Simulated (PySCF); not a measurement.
**Question.** What does the PBE0-D3(BJ)/def2-SVP structure of `FC(F)(F)C(F)(F)C1=NC1` look like in three dimensions?

**Answer.** 
Z-matrix in Å and degrees, rows numbered from 1:
```
F 
C   1  1.3238
F   2  1.3247  1  108.98
F   2  1.3240  1  109.01  3  -119.25
C   2  1.5421  1  110.02  3   120.33
F   5  1.3429  2  108.22  1    57.92
F   5  1.3415  2  108.19  1   -59.63
C   5  1.4911  2  113.32  1   179.10
N   8  1.2489  5  140.45  2    -4.61
C   8  1.4428  5  151.13  2   176.29
H  10  1.0961  8  120.39  9  -100.45
H  10  1.0961  8  120.34  9   100.51
```

The 3 C–C bonds span 1.443 Å (C8–C10, drawn single) to 1.542 Å (C2–C5, drawn single), a spread of 0.099 Å. Of the pairs four or more bonds apart, F4···N9 is among the closest relative to their van der Waals radii: 3.12 Å, 103 % of the sum of Bondi's values. The 3-membered ring C8–N9–C10 has internal angles of 49.7° to 68.4°. The 2 C–N bonds span 1.249 Å (C8=N9, drawn double) to 1.522 Å (N9–C10, drawn single), a spread of 0.273 Å.

Computed with PBE0-D3(BJ)/def2-SVP geometry optimisation, gas phase in PySCF.

Point group: near Cs, missed by 0.15 Å at most; the miss may be what the optimiser left on a soft mode. No frequency check. The numbers are those of one conformer (C2–C5–C8–N9 -5°).

Hardware: one thread, Arm Neoverse N1 (aarch64), shared host. Cost: 4.3 min of wall time, 0.59 GiB resident at most. These figures are those of the optimisation.
